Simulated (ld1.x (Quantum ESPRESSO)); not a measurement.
Building the ultrasoft potential for Ba (LDA (PZ), scalar-relativistic).

```json
{
  "Element": "Ba (Z = 56)",
  "Generator": "ld1.x (Quantum ESPRESSO) 7.5",
  "Type": "ultrasoft",
  "Functional": "LDA (PZ)",
  "Relativity": "scalar-relativistic",
  "Frozen core": "[Kr] 4d10",
  "Valence charge": "10",
  "Reference configuration": "5s2 5p6 5d0 6s2 6p0",
  "Partial waves": "5s (bound): rcut 2.10, rcutus 2.30 bohr; 6s (bound): rcut 2.10, rcutus 2.30 bohr; 5p (bound): rcut 3.55, rcutus 3.80 bohr; 6p (bound, empty): rcut 3.55, rcutus 3.80 bohr; 5d (bound, empty): rcut 2.80, rcutus 3.45 bohr; 5d channel at 2.6 Ry: rcut 2.80, rcutus 3.45 bohr",
  "Local potential": "all-electron potential smoothed inside 2.60 bohr (lloc = -2)",
  "Core correction": "none",
  "Augmentation charge": "PSQ, radius 1.95 bohr"
}
```

Does this generation succeed?

No. ld1.x (Quantum ESPRESSO) 7.5 stopped with "find_q: problem finding q": no Bessel wave vectors were found that match the logarithmic derivative at the chosen radius.

Run time: the run behind this lasted 0.13 s of wall time on one thread (processor not recorded).
